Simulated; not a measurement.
Be IV, 1 electrons, occupied as 1s1.

All-electron calculation, Dirac Kohn-Sham, LDA (Slater exchange, Perdew-Wang correlation), spin-unpolarised, spherical densities, point nucleus. Program: a radial shooting solver on a logarithmic mesh with Libxc functionals.

Energy parts (eV):
| part | energy |
|---|---|
| total | -208.981 |
| kinetic | 207.798 |
| electron-nucleus | -425.387 |
| Hartree | 33.083 |
| exchange-correlation | -24.475 |

Orbitals (lengths in bohr, moments of r in powers of bohr; r(max) is where P^2 peaks; r(90%) holds 90 % of the orbital's charge):
\begin{tabular}{lrrrr}
orbital & occ. & eigenvalue (eV) & r(max) & r(90%) \\ \hline
1s1/2 & 1 & -183.6329 & 0.2542 & 0.689 \\
\end{tabular}

The highest occupied level is 1s1/2 at -183.63 eV. The density falls to 0.001 e/bohr^3 at r = 1.28 bohr.

Time and hardware: the calculation behind this took 0.03 s of wall time on one thread (processor not recorded).
